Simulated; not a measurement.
Question: The mean radii <r> (bohr) of the occupied orbitals of an atom or ion are listed with their occupations. All-electron calculation, scalar-relativistic Kohn-Sham, exchange-only LDA, spin-unpolarised, spherical densities, point nucleus. Program: a radial shooting solver on a logarithmic mesh with Libxc functionals.

orbital  occ.      <r>
1s          2  0.01258
2s          2  0.05278
2p          6  0.05001
3s          2   0.1364
3p          6   0.1420
3d         10   0.1295
4s          2   0.2937
4p          6   0.3191
4d         10   0.3300
4f         14   0.3216
5s          2   0.6003
5p          6   0.6795
5d         10   0.7894
6s          2    1.327
6p          6    1.691
7s          2    4.040
5f          9    1.260

Name the element and its charge.

Answer: Z = 97, berkelium, charge 0: Bk in [Rn] 5f9 7s2. The 1s radius gives Z: for a bare nucleus <r> = (2 gamma + 1)/(2Z) with gamma = sqrt(1 - (Z/c)^2), 0.01244 bohr for Z = 97, and screening makes it slightly larger (0.01258 here). The occupations add up to 97, and the charge is Z minus that.

The calculation behind this needed 0.19 s (wall time) on one thread (processor not recorded).
